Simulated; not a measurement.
Values are calculated unless marked as measured or tabulated.
Cf59+, 39 electrons, occupied as [Kr] 4d3.

Level of theory: scalar-relativistic Kohn-Sham, PBE, spin-unpolarised, spherical densities, point nucleus (a radial shooting solver on a logarithmic mesh with Libxc functionals).

Energy parts (eV):
| part | energy |
|---|---|
| total | -820780.91 |
| kinetic | 1012582.47 |
| electron-nucleus | -1970213.35 |
| Hartree | 147476.80 |
| exchange-correlation | -10626.83 |

Orbitals (lengths in bohr, moments of r in powers of bohr):
orbital,occ.,eigenvalue (eV),<r>
1s,2,-139219.0,0.01236
2s,2,-29404.43,0.05185
2p,6,-24440.31,0.04931
3s,2,-9962.961,0.1327
3p,6,-8593.431,0.1378
3d,10,-7563.928,0.1253
4s,2,-4658.656,0.2666
4p,6,-4158.800,0.2821
4d,3,-3749.534,0.2799

The highest occupied level is 4d at -3749.5 eV. The density falls to 0.001 e/bohr^3 at r = 0.77 bohr. For comparison, the ionisation energy in NIST's Atomic Spectra Database is 3828 eV (theoretical). In exact Kohn-Sham theory the highest level is minus the ionisation energy, but local and semilocal functionals leave it too shallow, through self-interaction and a potential that decays too fast; potentials with the right tail come closer. Summed over all electrons, <r^2> = 1.350 bohr^2, which gives a Langevin (diamagnetic) susceptibility term of -1.07 x 10^-6 cm^3/mol.

Beside tabulated values, note that spin-unpolarised runs miss the spin-polarisation part of the exchange energy of open shells, and scalar-relativistic runs lack spin-orbit coupling.

The calculation behind this took 0.13 s of wall time on one thread (processor not recorded).
